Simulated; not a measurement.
Input (wB97X-V/def2-TZVPD):

Input:
```yaml
crystal:
  periodic: [false, false, false]
  atoms:
    - {symbol: Na, position_ang: [-0.63922233, -0.48601573, -0.51518672]}
    - {symbol: O, position_ang: [0.71161054, 0.53681843, 0.57326082]}
    - {symbol: H, position_ang: [1.33856133, 1.05162562, 1.08096734]}
basis:
  gaussian:
    orbitals: def2-TZVPD
hamiltonian:
  xc: {name: wB97X-V}
total_charge: -1
magnetization: {spin_polarized: true, initial_magnetization: 1}
output: {forces: true}
```

End of the output:

```
integrals: 0.03 GiB planned
553 factors; their error is unknown
integrals: 0.07 GiB planned
228 factors; integrals over basis functions are off by at most 3.7e-5 eV
mean field: 0.40 GiB planned
mean field evaluation 1: about -6478.2065 eV, gradient 1.6e1 eV
mean field evaluation 2: about -6478.1737 eV, gradient 2.0e1 eV
mean field evaluation 4: about -6479.3841 eV, gradient 6.7e-1 eV
mean field evaluation 8: about -6479.4074 eV, gradient 4.2e-2 eV
mean field evaluation 16: about -6479.4259 eV, gradient 1.7e-3 eV
mean field -6479.42589252 eV, -238.1145096374 hartree, gradient 4.7e-5 eV, S^2 0.750184; 4 other end points of the search recorded, 0 dependent functions left out
the calculation of the forces begins
reference -6479.42589627 eV, -238.1145097754 hartree; 11, 10 occupied and 73, 74 virtual orbitals, 553 factors
Total energy: -6479.42589627 eV, -238.1145097754 hartree
Atom 0 at    -0.639222    -0.486016    -0.515187 Å, force    -0.088541    -0.068801    -0.071454 eV/Å
Atom 1 at     0.711611     0.536818     0.573261 Å, force     0.148247     0.121591     0.120042 eV/Å
Atom 2 at     1.338561     1.051626     1.080967 Å, force    -0.059706    -0.052790    -0.048588 eV/Å
Dipole moment:     0.745531     0.579036     0.601638 e Å
```
